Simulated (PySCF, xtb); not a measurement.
B(Cl)2(Me)(OH2) (CH5BCl2O), SMILES ClB(Cl)C.O (of its parts, which are bonded in the computed structure), neutral, multiplicity 1.

Geometry optimised at B3LYP-D3(BJ)/def2-SVP. The structure was generated by enumeration; whether it is a known compound was not checked.

Calculation: PySCF with C-PCM-ωB97X/def2-SVP.

The values are the electrostatic part of the solvation free energy, E(continuum) − E(gas) at the gas-phase geometry, in a cavity of scaled van der Waals radii (PySCF's table); cavitation and dispersion terms are not included. In vacuum the orbital gap is 13.14 eV. The dipole moment in vacuum is 3.97 D.

**Question.** Estimate the values in water (ε = 78.36), chlorobenzene (ε = 5.70), N,N-dimethylformamide (ε = 37.22). (Estimate from the structure and the level; the computed values follow.)

**Answer.** 
| solvent | ε | ΔG(elec) (kcal/mol) | dipole (D) | gap (eV) |
|---|---|---|---|---|
| water | 78.36 | -10.8 | 4.94 | 14.45 |
| chlorobenzene | 5.70 | -8.8 | 4.75 | 14.22 |
| N,N-dimethylformamide | 37.22 | -10.6 | 4.92 | 14.43 |

For comparison, GFN2-xTB/ALPB(water) (xtb, at the GFN2-xTB geometry, all terms of that model) gives -16.3 kcal/mol.
